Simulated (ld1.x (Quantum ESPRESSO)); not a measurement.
Scattering properties, TM potential for Fr (Z = 87)

ld1.x (Quantum ESPRESSO) 7.5 input, shortened:

```
&input
   title='Fr', zed=87., rel=2, dft='PBE', iswitch=3,
   config='[Rn] 6d0 7s0 7p1', rel_dist='average'
 /
 &inputp
   pseudotype=2, tm=.true., lloc=-1, rcloc=2.95,
   nlcc=.true.
 /
3
7S  1  0   0.00   0.00  3.45  3.45  0.0
7P  2  1   1.00   0.00  3.45  3.45  0.0
6D  3  2   0.00   0.00  4.20  4.20  0.0
 &test
   configts(1)='6d0 7s0 7p1'
 /
```

Open shells are filled in proportion to 2j + 1 (rel_dist='average').

The phase is arctan(r·u′/u) with u = r·R(r), unwrapped; energies in Ry, scanned from -2 to 5 Ry. A pole is an energy at which the radial function vanishes at the test radius. The pseudo phase is shifted by a multiple of π to meet the all-electron one at the reference energy, and phase errors are pseudo minus all-electron; the curves can meet again beyond the range given. Levels narrower than the energy grid can be missing from the lists of poles. Where the grid stepped over a known ghost or core level, its pole and its step of π were put in at the level’s energy.

```
channel  radius (bohr)  reference energy (Ry)  poles, all-electron      poles, pseudo  unbroken range about the reference energy with phases within 0.05 rad  phase error 1 Ry above the reference energy (rad)
      s           4.55                  -0.21           0.59, 3.77  -1.61, 0.53, 2.07                                                            -1.6 to 0.8                                             -0.041
   p1/2           4.55                  -0.10    -1.23, 1.14, 4.46        -0.28, 1.57                                                            -0.2 to 0.0                                             +0.075
   p3/2           4.55                  -0.09    -0.86, 1.45, 4.95  -0.44, 1.66, 4.49                                                            -0.3 to 0.2                                             +0.059
   d3/2           4.55                  -0.08           0.31, 2.65         0.30, 2.46                                                              below 1.0                                             -0.023
   d5/2           4.55                  -0.07           0.35, 2.74         0.35, 2.48                                                              below 1.0                                             -0.024
```

Note: ghost states, extra bound levels that the all-electron valence spectrum of the same l lacks: p3/2 at -36.6 eV, s at -21.9 eV, p3/2 at -6.2 eV, p1/2 at -4.0 eV. A true bound ghost makes a file unfit for plane-wave use.

Phases in the p3/2 channel:

| E (Ry) | all-electron | pseudo |
| --- | --- | --- |
| -2.00 | 1.398 | 1.410 |
| -1.76 | 1.382 | 1.397 |
| -1.52 | 1.359 | 1.381 |
| -1.28 | 1.316 | 1.361 |
| -1.04 | 1.131 | 1.333 |
| -0.80 | -1.673 | 1.288 |
| -0.56 | -1.801 | 1.151 |
| -0.32 | -1.893 | -1.860 |
| -0.08 | -2.048 | -2.047 |
| 0.16 | -2.479 | -2.431 |
| 0.40 | -3.717 | -3.500 |
| 0.64 | -4.349 | -4.242 |
| 0.88 | -4.544 | -4.482 |
| 1.12 | -4.636 | -4.591 |
| 1.36 | -4.694 | -4.656 |
| 1.60 | -4.739 | -4.702 |
| 1.84 | -4.779 | -4.741 |
| 2.08 | -4.824 | -4.780 |
| 2.32 | -4.883 | -4.826 |
| 2.56 | -4.984 | -4.896 |
| 2.80 | -5.238 | -5.046 |
| 3.04 | -6.337 | -5.730 |
| 3.28 | -7.374 | -7.337 |
| 3.52 | -7.612 | -7.641 |
| 3.76 | -7.706 | -7.739 |
| 4.00 | -7.757 | -7.791 |
| 4.24 | -7.791 | -7.826 |
| 4.48 | -7.816 | -7.854 |
| 4.72 | -7.837 | -7.879 |
| 4.96 | -7.855 | -7.905 |

Run time: the calculation behind this took 1.6 s (wall time) on one thread (processor not recorded).
